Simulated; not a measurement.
Complexes of Sc with 0 d electrons: PBE-D4/def2-TZVP single points on relaxed structures, gas phase. Names give formal oxidation states. A dash marks a value that wasn't run or was left out as unsound. The structures are stationary points that may keep the symmetry of their start. Remarks come from the PBE and PBE0 runs and from stability tests at other levels; not every state was tested. HOMO above LUMO (over both spins in singlets and doublets, within one spin in higher multiplets; at PBE or PBE0), or a gap under 0.15 eV within one spin, warns that the state may not be the lowest or that an electron is smeared out.

```
                           species  atoms    state            geometry  HOMO (eV)  LUMO (eV)  gap (eV)  vertical IE (eV)  vertical triplet (eV)  point group (within 0.1 Å)                                                                                                                                                                     remarks
ScCl phthalocyanine (C32H16ClN8Sc)     58  singlet  r2SCAN-D4/def2-SVP      -5.10      -3.71      1.39                 –                      –                         C4v                                                                                       restricted SCF unstable in HF, gap within one spin near zero at PBE or PBE0 (triplet)
      ScCl porphine (C20H12ClN4Sc)     38  singlet     PBE-D4/def2-SVP      -5.29      -3.27      2.02              7.07                   1.82                         C4v                                                                                       restricted SCF unstable in HF, gap within one spin near zero at PBE or PBE0 (triplet)
                             ScBr3      4  singlet    PBE0-D4/def2-SVP      -7.33      -4.19      3.15              9.87                   3.54                         D3h                                                                                                                                                                           –
                    ScMe3 (C3H9Sc)     13  singlet    PBE0-D4/def2-SVP      -5.41      -2.78      2.63                 –                      –                           –  gap within one spin near zero at PBE or PBE0 (+1 doublet), HOMO above LUMO (+1 doublet), gap within one spin near zero at PBE or PBE0 (triplet), HOMO above LUMO (triplet)
                             ScCl3      4  singlet   B3LYP-D4/def2-SVP      -7.88      -4.19      3.69             10.65                   4.12                         D3h                                                                                                                                                                           –
```

The gap (eV) runs from 1.39 (ScCl phthalocyanine) to 3.69 (ScCl3). The vertical IE (eV) runs from 7.07 (ScCl porphine) to 10.65 (ScCl3). The vertical triplet (eV) runs from 1.82 (ScCl porphine) to 4.12 (ScCl3).

Wall-clock times, where recorded: PBE0-D4/def2-TZVP single point (4 runs, 4 to 38 atoms), 1.9 to 7.5 s each on 2 to 4 threads, plus one NVIDIA H100 GPU for one of the runs; PBE-D4/def2-TZVP single point (12 runs, 4 to 58 atoms), 1.4 to 19 s each on 2 to 4 threads, plus one NVIDIA H100 GPU for 5 of the runs; B3LYP-D4/def2-SVP relaxation (4 atoms), 7.5 s on 2 threads; PBE0-D4/def2-SVP single point (58 atoms), 14 s on one NVIDIA H100 GPU, with 4 threads; PBE0-D4/def2-SVP relaxation (2 runs, 4 to 13 atoms), 16 to 28 s each on 4 threads; PBE-D4/def2-SVP relaxation (38 atoms), 23 s on one NVIDIA H100 GPU, with 2 threads; r2SCAN-D4/def2-SVP relaxation (58 atoms), 66 s on one NVIDIA H100 GPU, with 4 threads. They ran on 2 to 4 threads of various AMD EPYC and Intel Xeon processors, plus one NVIDIA H100 GPU for 9 of the runs. The times give a sense of scale, and aren't a controlled comparison. The hosts and some GPUs were shared, and the program was a development build.
